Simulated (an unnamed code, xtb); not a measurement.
Final energies of H6O3Si2 (drawn as O[SiH2]O[SiH2]O), multiplicity 1 in kcal/mol relative to the start "bond Si4-O5 stretched by 0.9 A", each level at its own relaxed geometry (xtb for GFN2-xTB, else the unnamed code in def2-TZVP; the unnamed code runs restricted). A star marks a level that ends at another structure (bonds, symmetry or shape) than PBE0. These are local relaxations, not a global search.

The structure taken as zero, at PBE0/def2-TZVP:

```xyz
11

O     -2.2213     0.7431     0.5327
Si    -1.3675    -0.6531     0.4568
O      0.2455    -0.4083     0.4564
Si     1.5260     0.3903    -0.1638
O      1.5366     0.3973    -1.8021
H     -2.2338     1.2258     1.3600
H     -1.6526    -1.5088     1.6342
H     -1.7784    -1.2913    -0.8116
H      2.7314    -0.2913     0.3673
H      1.4686     1.8138     0.2304
H      1.7457    -0.4174    -2.2603
```
Charge 0, spin multiplicity 1.

Some of these ends are very flat (a mode under 20 cm⁻¹), so their symmetry is not resolved and earns no star.

```tsv
start	ends at PBE0 as	GFN2-xTB	PBE	PBE0
positions of O3 and Si4 exchanged	lost Si–O, Si–H, Si–H; formed Si–Si, O–H, O–H (bonds: 4 H–O, 2 H–Si, 3 O–Si, 1 Si–Si) (C1)	108.8*	77.1	…
positions of Si2 and O5 exchanged	complex of H4O2Si2 + H2O (closest contact O···H 2.0 Å) (C1)	75.7*	50.5*	69.7
bond Si4-O5 stretched by 0.9 A	same bonds (C2)	0.0	0.0	0.0
```

Problem. Estimate the withheld PBE0 energies.

Solution. 
- positions of O3 and Si4 exchanged, PBE0: 84.2

* positions of O3 and Si4 exchanged, GFN2-xTB: complex of H4O2Si2 + H2O (closest contact O···H 1.8 Å) (C1).
* positions of Si2 and O5 exchanged, GFN2-xTB: complex of H4O2Si2 + H2O (closest contact O···H 1.9 Å) (C1); against PBE0: H–Si 1.45/1.46/1.49 against 1.48/1.54 Å; sorted bond angles differing by up to 13°; O–Si–O–Si torsions 159° against 114°.
* positions of Si2 and O5 exchanged, PBE: lost Si–H, Si–H, O–H; formed O–H, Si–H, O–H (bonds: 3 H–O, 3 H–Si, 4 O–Si) (C1).

positions of Si2 and O5 exchanged at PBE0: Distances between the pieces and their soft modes are only loosely converged.
